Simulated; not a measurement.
Reactions of CH₈B₂OSi, SMILES `BC[SiH2]BO`.

Calculated with an electronic-structure code (gas phase, PBE0-D4/def2-TZVP geometries, no zero-point term in ΔE). CCSD(T)/CBS is the MP2 limit (def2-TZVPP, def2-QZVPP) plus CCSD(T) − MP2 in def2-TZVPP, frozen cores. This one scheme is used for every species. Triplets are unrestricted, without spin–orbit coupling. One conformer a species, not always the lowest.

| reaction | HF/CBS(def2) (kJ/mol) | CCSD(T)/CBS(def2) (kJ/mol) |
| --- | --- | --- |
| `BC[SiH2]BO` + H₂ → `C[SiH2]BO` + BH₃ | -32 | 9 |
| `BC[SiH2]BO` + `NB(O)Cl` → `BOB(N)Cl` + `C[SiH2]BO` | -122 | -98 |
| `BC[SiH2]BO` + `OCS` → `OBSCO` + `BC[SiH3]` | -120 | -109 |
| `BC[SiH2]BO` + `SBS` → `BSBS` + `C[SiH2]BO` | -66 | -57 |
| `BC[SiH2]BO` + CH₃OH → `BCOC` + `OB[SiH3]` | 70 | 100 |
| `BC[SiH2]BO` → `[CH2]` (triplet) + `B[SiH2]BO` | 356 | 513 |
| `BC[SiH2]BO` + H₂ → `OB[SiH3]` + `BC` | -46 | -4 |
| `BC[SiH2]BO` + `C=C(N)S` → `C=C(N)SBO` + `BC[SiH3]` | -119 | -118 |
| `BC[SiH2]BO` + H–F → `BC[SiH2]F` + `BO` | -203 | -155 |
| `BC[SiH2]BO` + CH₃SH → `CS[SiH2]BO` + `BC` | -50 | -40 |

Largest T1 diagnostic: 0.016, for `B[SiH2]BO`.

Wall-clock times of runs on species here (2 to 13 atoms): PBE0-D4/def2-TZVPP single point (24 runs), 0.05 to 4.4 s each; PBE0-D4/def2-TZVP vibrational analysis (20 runs), 0.15 s to 2.9 min each. They ran on 2 to 4 threads of various AMD EPYC, Arm Neoverse and Intel Xeon processors (where recorded). Some hosts were shared with other jobs. The program was a development build.
